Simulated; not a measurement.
Reaction (silylene loss): `[SiH3][Si]1(Cl)CN1` → `Cl[SiH]1CN1` + `[SiH2]`

Isolated molecules relaxed with PBE0-D4/def2-TZVP; ΔE leaves out vibrations. CCSD(T)/CBS is the MP2 limit (def2-TZVPP, def2-QZVPP) plus CCSD(T) − MP2 in def2-TZVPP, frozen cores. This one scheme is used for every species.

```tsv
level	ΔE (eV)
SCS-MP2/def2-QZVPP	2.53
HF/CBS(def2)	2.23
```

Question: What does CCSD(T)/CBS give? (Best estimate.)

Answer: Computed: +2.53 eV. The listed levels differ from it by 0.00, -0.30 eV.

Largest T1 diagnostic among the species: 0.014.

In def2-TZVPP, CCSD(T) changes the Hartree–Fock value by +0.23 eV (the triples alone add +0.07 eV) and MP2 changes it by +0.40 eV. From PBE to PBE0 (25 % exact exchange), in def2-TZVPP and without D4, ΔE moves by +0.05 eV.

CCSD(T)/CBS has its own doubt, a few kJ/mol and more with outer-core shells, so smaller differences from it don't rank the levels.

Wall-clock times of runs on species here (3 to 8 atoms): CCSD(T)/def2-QZVPP single point, 2.1 s; PBE0-D4/def2-TZVP vibrational analysis (2 runs), 0.9 s to 2.3 min each. They ran on 2 threads of Intel Xeon Platinum 8259CL (where recorded). Some hosts were shared, and the program was a development build.
